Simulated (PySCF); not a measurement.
Isomers of C6H11PS, mass 146.032 u with the commonest isotopes. Theory: PBE0/pcSseg-1 in PySCF (dipole) on a GFN2-xTB geometry, gas phase. One conformer each, none proved a minimum here; rigid rotors.

**Question.** Order these by rotational constant C, smallest first.
A. `[CH3:1]/[CH:2]=[CH:3]/[P:4]1(=[S:5])[CH2:6][CH2:7][CH2:8]1` with C2–C3–P4–S5 91°, C3–P4–C6–C7 -87°, P4–C6–C7–C8 -19°, C6–C7–C8–P4 19°, C3–P4–C8–C7 89°
B. `[CH2:1]=[CH:2][C@@H:3]1[CH2:4][P@H:5](=[S:6])[C@H:7]1[CH3:8]` with C1–C2–C3–C4 -128°, C2–C3–C4–P5 -142°, C3–C4–P5–S6 142°, C4–P5–C7–C8 -139°, C2–C3–C7–P5 142°
C. `[CH3:1][C:2]1=[CH:3][P@@:4]([CH3:5])(=[S:6])[CH2:7][CH2:8]1` with C2–C3–P4–C5 99°, C3–P4–C7–C8 17°, P4–C7–C8–C2 -22°, C1–C2–C8–C7 -164°
D. `[CH2:1]=[CH:2][C@@H:3]1[C@@H:4]([CH3:5])[CH2:6][P@H:7]1=[S:8]` with C1–C2–C3–C4 -139°, C2–C3–C4–C5 94°, C3–C4–C6–P7 21°, C4–C6–P7–S8 -141°, C2–C3–P7–C6 140°
E. `S=[P@]12CC[C@H](CC1)C2`
F. `[CH3:1][CH2:2][C:3]1=[C:4]([CH3:5])[P@@:6]1([CH3:7])=[S:8]` with C1–C2–C3–C4 138°
G. `[CH2:1]=[CH:2][P:3]([CH:4]=[CH2:5])[CH2:6][S:7][CH3:8]` with C1–C2–P3–C4 36°, C2–P3–C4–C5 -132°, C2–P3–C6–S7 70°, P3–C6–S7–C8 166°

**Answer.** G (634.9 MHz), B (682.6 MHz), D (748.8 MHz), A (784.5 MHz), F (844.6 MHz), C (884.6 MHz), E (1062 MHz).

**Question.** Order these by out-of-plane moment Σ m c² = (Ia + Ib − Ic)/2, largest first.
A. `[CH2:1]=[CH:2][C@@H:3]1[CH2:4][P@H:5](=[S:6])[C@H:7]1[CH3:8]` with C1–C2–C3–C4 -128°, C2–C3–C4–P5 -142°, C3–C4–P5–S6 142°, C4–P5–C7–C8 -139°, C2–C3–C7–P5 142°
B. `[CH2:1]=[CH:2][P:3]([CH:4]=[CH2:5])[CH2:6][S:7][CH3:8]` with C1–C2–P3–C4 36°, C2–P3–C4–C5 -132°, C2–P3–C6–S7 70°, P3–C6–S7–C8 166°
C. `S=[P@]12CC[C@H](CC1)C2`
D. `[CH3:1][CH2:2][C:3]1=[C:4]([CH3:5])[P@@:6]1([CH3:7])=[S:8]` with C1–C2–C3–C4 138°
E. `[CH2:1]=[CH:2][C@@H:3]1[C@@H:4]([CH3:5])[CH2:6][P@H:7]1=[S:8]` with C1–C2–C3–C4 -139°, C2–C3–C4–C5 94°, C3–C4–C6–P7 21°, C4–C6–P7–S8 -141°, C2–C3–P7–C6 140°
F. `[CH3:1][C:2]1=[CH:3][P@@:4]([CH3:5])(=[S:6])[CH2:7][CH2:8]1` with C2–C3–P4–C5 99°, C3–P4–C7–C8 17°, P4–C7–C8–C2 -22°, C1–C2–C8–C7 -164°
G. `[CH3:1]/[CH:2]=[CH:3]/[P:4]1(=[S:5])[CH2:6][CH2:7][CH2:8]1` with C2–C3–P4–S5 91°, C3–P4–C6–C7 -87°, P4–C6–C7–C8 -19°, C6–C7–C8–P4 19°, C3–P4–C8–C7 89°

**Answer.** D (107.15 u·Å²), F (84.53 u·Å²), C (66.89 u·Å²), G (54.61 u·Å²), E (38.02 u·Å²), A (35.10 u·Å²), B (34.65 u·Å²).

**Question.** Order these by radius of gyration √(Σ m r²/M), smallest first.
A. `[CH3:1][CH2:2][C:3]1=[C:4]([CH3:5])[P@@:6]1([CH3:7])=[S:8]` with C1–C2–C3–C4 138°
B. `[CH3:1][C:2]1=[CH:3][P@@:4]([CH3:5])(=[S:6])[CH2:7][CH2:8]1` with C2–C3–P4–C5 99°, C3–P4–C7–C8 17°, P4–C7–C8–C2 -22°, C1–C2–C8–C7 -164°
C. `[CH2:1]=[CH:2][C@@H:3]1[CH2:4][P@H:5](=[S:6])[C@H:7]1[CH3:8]` with C1–C2–C3–C4 -128°, C2–C3–C4–P5 -142°, C3–C4–P5–S6 142°, C4–P5–C7–C8 -139°, C2–C3–C7–P5 142°
D. `[CH2:1]=[CH:2][P:3]([CH:4]=[CH2:5])[CH2:6][S:7][CH3:8]` with C1–C2–P3–C4 36°, C2–P3–C4–C5 -132°, C2–P3–C6–S7 70°, P3–C6–S7–C8 166°
E. `S=[P@]12CC[C@H](CC1)C2`

**Answer.** E (1.928 Å), B (2.119 Å), A (2.198 Å), C (2.304 Å), D (2.385 Å).

| SMILES | point group | Ia (u·Å²) | Ib (u·Å²) | Ic (u·Å²) | κ | μa (D) | μb (D) | μc (D) |
| --- | --- | --- | --- | --- | --- | --- | --- | --- |
| CCC1=C(C)[P@@]1(C)=S | C1 | 318.34 | 494.31 | 598.36 | -0.52 | 4.46 | 1.46 | 2.38 |
| C/C=C/P1(=S)CCC1 | C1 | 290.66 | 462.77 | 644.20 | -0.36 | 2.65 | 4.27 | 0.09 |
| C=CP(C=C)CSC | C1 | 212.81 | 652.48 | 796.00 | -0.84 | 0.17 | 1.38 | 2.06 |
| CC1=C[P@@](C)(=S)CC1 | C1 | 197.02 | 543.31 | 571.28 | -0.95 | 4.99 | 2.66 | 0.79 |
| C=C[C@@H]1C[P@H](=S)[C@H]1C | C1 | 170.01 | 640.61 | 740.42 | -0.91 | 4.33 | 0.61 | 1.31 |
| C=C[C@@H]1[C@@H](C)C[P@H]1=S | C1 | 284.03 | 466.89 | 674.88 | -0.35 | 4.22 | 1.39 | 1.26 |
| S=[P@]12CC[C@H](CC1)C2 | Cs | 180.24 | 429.52 | 475.98 | -0.87 | 5.14 | 0.00 | 0.20 |

Time and hardware: 7 timed runs behind this (PBE0/pcSseg-1 NMR shielding; inputs of 19 atoms) needed 28 to 96 s of wall time each (median 46 s), on one thread of various Arm Neoverse processors (where recorded). Some hosts were shared with other jobs.
